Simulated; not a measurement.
Reactions of ClH3MoO3S, SMILES `[OH][Mo]([OH])([OH])(=[S])[Cl]`.

Computed with an electronic-structure code on PBE0-D4/def2-TZVP structures; ΔE is electronic, products minus reactants. CBS: MP2 limit from def2 TZ/QZ plus the TZ coupled-cluster correction, frozen cores. This one scheme is used for every species. DFT in def2-TZVPP. def2 core potentials past Kr. For Mo, Ti outer-core shells are correlated without core-valence functions, which leaves a few kJ/mol of doubt a bond. Scalar relativity is left out up to krypton. One conformer a species, not always the lowest.

| reaction | PBE0-D4 (kcal/mol) | ωB97X-V (kcal/mol) | CCSD(T)/def2-SVP (kcal/mol) | ωB97M-V (kcal/mol) | CCSD(T)/CBS(def2) (kcal/mol) |
| --- | --- | --- | --- | --- | --- |
| `[OH][Mo]([OH])([OH])(=[S])[Cl]` + `C[O][Al]([OH])[Cl]` → `[OH][Mo]([OH])([OH])([OH])=[S]` + `C[O][Al]([Cl])[Cl]` | 12.6 | 12.2 | 7.9 | 12.5 | 10.2 |
| `[OH][Mo]([OH])([OH])(=[S])[Cl]` + H–F → `[OH][Mo]([OH])([OH])([F])=[S]` + HCl | 0.0 | -3.1 | -3.2 | -1.9 | 2.0 |
| `[OH][Mo]([OH])([OH])(=[S])[Cl]` + `CC1=CC(C(F)(F)F)=[O+][Ti-]([CH3])([F])([F])[O]1` → `[OH][Mo]([OH])([OH])([F])=[S]` + `CC1=CC(C(F)(F)F)=[O+][Ti-]([CH3])([F])([Cl])[O]1` | 4.2 | 4.0 | 4.9 | 4.1 | 4.8 |
| `[OH][Mo]([OH])([OH])(=[S])[Cl]` + `[OH][Ti]([F])([F])[Cl]` → `[OH][Mo]([OH])(=[S])([Cl])[Cl]` + `[OH][Ti]([OH])([F])[F]` | -0.8 | 0.1 | -2.3 | -0.4 | -2.0 |
| `[OH][Mo]([OH])([OH])(=[S])[Cl]` + HCl → `[OH][Mo]([OH])(=[S])([Cl])[Cl]` + H₂O | -7.7 | -5.0 | -5.0 | -6.0 | -8.6 |
| `[OH][Mo]([OH])([OH])(=[S])[Cl]` + H₂O → `[OH][Mo]([OH])([OH])([OH])=[S]` + HCl | 19.5 | 18.0 | 13.8 | 18.4 | 16.8 |

Largest T1 diagnostic: 0.025, for `[OH][Mo]([OH])([OH])([F])=[S]`, so its coupled-cluster energy is less sure.

Wall-clock times of runs on species here (2 to 21 atoms): PBE0-D4/def2-TZVPP single point (13 runs), 0.15 to 7 s each on 2 to 11 threads, plus one NVIDIA H100 GPU for 2 of the runs; PBE0-D4/def2-TZVP vibrational analysis (11 runs), 0.8 s to 4.2 min each on 2 to 4 threads, plus one NVIDIA H100 GPU for one of the runs. They ran on various AMD EPYC, Arm Neoverse and Intel Xeon processors (where recorded). Some hosts and some GPUs were shared with other jobs. The program was a development build.
